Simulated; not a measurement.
Gas-phase reaction R1 → P1 + P2, each structure at its B3LYP-D3(BJ)/def2-TZVP stationary point, reached from a drawn start (curvature not checked).
R1, F4W (SMILES [F][W]([F])([F])[F]) (charge 0, multiplicity 3):
```xyz
5

W     -0.00009    -0.00004     0.10751
F      1.05765     1.02975     1.24669
F      0.88110    -0.90160    -1.29694
F     -0.87685     0.90412    -1.29804
F     -1.06180    -1.03223     1.24078
```
P1, F3W (SMILES [F][W]([F])[F]) (charge 0, multiplicity 4):
```xyz
4

W      0.000     0.000     0.000
F      1.878    -0.010    -0.010
F     -0.930     1.631    -0.001
F     -0.947    -1.621     0.011
```
P2: F atom, charge 0, multiplicity 2.

P less R. No zero-point or thermal terms; open shells are unrestricted; no spin–orbit coupling. The spin states of the d-block species are the ones drawn and need not be the lowest.

The values were computed with an electronic-structure code. All values are computed, each at the level named. Elements past Kr take the def2 small-core potentials, without spin–orbit coupling.

Task: Estimate the reaction energy that wB97M-V/def2-TZVPP returns for this input.

Result: 4.83 eV

Task: Give the reaction energy at the level SVWN5/def2-TZVPP.

Result: 6.10 eV

Task: Predict the reaction energy from HF/def2-QZVPP.

Result: 2.74 eV
